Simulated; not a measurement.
`CBC(O)F` + H₂ → `BC` + `OCF`  (hydrogenolysis of a B–C bond)

Program: an electronic-structure code. Geometries: PBE0-D4/def2-TZVP. ΔE: electronic, gas phase. CCSD(T)/CBS adds triple-zeta CCSD(T) − MP2 to the extrapolated MP2 energy (def2 sets, frozen cores). This one scheme is used for every species. DFT in def2-TZVPP. B3LYP here is the variant with VWN-RPA as its local correlation; programs differ in this. Each species was taken in one conformer, which may not be the lowest.

`CBC(O)F`:

Cartesian coordinates in Å:
```
C -0.422 -1.071 1.228
B -0.473 -0.445 -0.186
C 0.471 0.766 -0.604
O -0.189 1.634 -1.440
F 1.528 0.131 -1.292
H 0.362 -1.844 1.156
H -0.108 -0.393 2.025
H -1.331 -1.600 1.521
H -1.143 -0.905 -1.063
H 0.965 1.299 0.220
H 0.340 2.429 -1.565
```

H₂:

Cartesian coordinates in Å:
```
H 0.206 0.266 -0.162
H -0.206 -0.266 0.162
```

`BC`:

Cartesian coordinates in Å:
```
B -0.307 -0.628 -0.533
C 0.267 0.421 0.450
H 0.311 -0.965 -1.503
H -1.409 -1.076 -0.383
H 1.356 0.481 0.483
H -0.074 1.382 0.025
H -0.144 0.384 1.461
```

`OCF`:

Z-matrix (Å, degrees):
```
C
F 1 1.381
O 1 1.370 2 111.1
H 1 1.091 2 107.8 3 -117.4
H 1 1.096 2 106.3 3 123.2
H 3 0.962 1 109.3 2 70.7
```

```tsv
level	ΔE (kcal/mol)	difference from CCSD(T)/CBS
PBE-D4	-5.1	2.1
r2SCAN-D4	-5.8	1.4
PBE0-D4	-7.2	0.0
B3LYP-D4	-6.9	0.3
ωB97X-V	-7.3	-0.1
ωB97M-V	-6.8	0.4
PBE	-6.3	0.9
r2SCAN	-6.2	1.0
B3LYP	-8.8	-1.6
HF/def2-TZVPP	-14.0	-6.8
MP2/def2-TZVPP	-7.4	-0.2
SCS-MP2/def2-TZVPP	-8.6	-1.4
MP2/def2-QZVPP	-7.1	0.1
SCS-MP2/def2-QZVPP	-8.3	-1.1
HF/CBS(def2)	-14.1	-6.9
CCSD/CBS(def2)	-8.4	-1.2
CCSD(T)/CBS	-7.2	0
```

Largest T1 diagnostic among the species: 0.012.

From PBE to PBE0 (25 % exact exchange), in def2-TZVPP and without D4, ΔE moves by −1.9 kcal/mol. In def2-TZVPP, CCSD(T) changes the Hartree–Fock value by +6.3 kcal/mol (the triples alone add +1.2 kcal/mol) and MP2 changes it by +6.7 kcal/mol. The D4 term adds +1.9 kcal/mol with B3LYP and +1.1 kcal/mol with PBE0; it sums over pairs of atoms, weighted by their polarisabilities, and B3LYP, whose exchange is more repulsive, gets the larger term.

CCSD(T)/CBS has its own doubt, a few kJ/mol and more with outer-core shells, so smaller differences from it don't rank the levels.

Wall times of runs on species here (2 to 11 atoms): PBE0-D4/def2-TZVPP single point (4 runs), 0.05 to 2.1 s each on 2 to 4 threads; r2SCAN-D4/def2-TZVPP single point (4 runs), 0.2 to 3.6 s each on 2 to 4 threads; B97M-V/def2-TZVPP single point (3 runs), 0.15 to 3.1 s each on 2 threads; wB97M-V/def2-TZVPP single point (4 runs), 0.15 to 9 s each on 2 to 4 threads; PBE0-D4/def2-TZVP relaxation (4 runs), 0.15 to 47 s each on 2 to 4 threads; PBE0-D4/def2-TZVP vibrational analysis (3 runs), 0.15 to 38 s each on 2 threads. The processor was Arm Neoverse V1 (where recorded). Some hosts were shared, so the times are rough. The program was a development build.
